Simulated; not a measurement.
Breaking the C5–H7 bond in C2H5B (SMILES BC=C) (multiplicity 1 held, fragments rigid). Energies count from the point at 1.086 Å.
Geometry at that point (charge 0, multiplicity 1):
```csv
atom,x (Å),y (Å),z (Å)
B,-0.1923,0.1348,1.3423
H,-0.5044,1.2852,1.4115
H,-0.1370,-0.5154,2.3402
C,0.1272,-0.4665,-0.0333
C,0.0609,0.2767,-1.1477
H,0.4154,-1.5096,-0.1414
H,0.2806,-0.1186,-2.1346
H,-0.2211,1.3232,-1.1013
```

R- and RO- levels are restricted; in cc, def2 and unpolarised 6-31G sets they are followed outwards from rest. U- levels take the lowest unrestricted solution at each point, which mixes spins at long bonds. Active spaces are followed from a long bond inwards. Curves can end on different states.

Correlated levels freeze the cores.

Run with an electronic-structure code (Gaussian orbitals). Values without a source in brackets are computed.

```tsv
level	energy at R = 3.474 Å (kcal/mol)
U-HF/cc-pVDZ	89.78
R-MP2/cc-pVDZ	(withheld)
R-SCS-MP2/cc-pVDZ	(withheld)
R-CCSD(T)/cc-pVDZ	102.41
U-CCSD(T)/cc-pVDZ	112.76
SC-NEVPT2 on CASSCF(2,2)/cc-pVDZ	111.39
FIC-NEVPT4(SD) on CASSCF(2,2)/cc-pVDZ	112.10
FIC-MRCISD on CASSCF(2,2)/cc-pVDZ	111.85
FIC-MRCISD+Q on CASSCF(2,2)/cc-pVDZ	112.24
```

The R-CCSD(T) value falls below the multireference ones because coupled cluster on a closed-shell reference breaks down at so long a bond: this is a failure of the method, not the bond's true energy.

Problem. Some entries are withheld; supply them.

Solution. 
- R-MP2/cc-pVDZ, energy at R = 3.474 Å (kcal/mol): 143.11
- R-SCS-MP2/cc-pVDZ, energy at R = 3.474 Å (kcal/mol): 136.38

Doubts at one or more of the structures used: a spin-contaminated determinant (U-HF/cc-pVDZ, U-CCSD(T)/cc-pVDZ); a restricted determinant that unrestricted orbitals would lower (R-MP2/cc-pVDZ, R-SCS-MP2/cc-pVDZ, R-CCSD(T)/cc-pVDZ); other coupled-cluster roots lie near (R-CCSD(T)/cc-pVDZ); T1 above 0.05 (R-CCSD(T)/cc-pVDZ).

The program is a first-principles code.
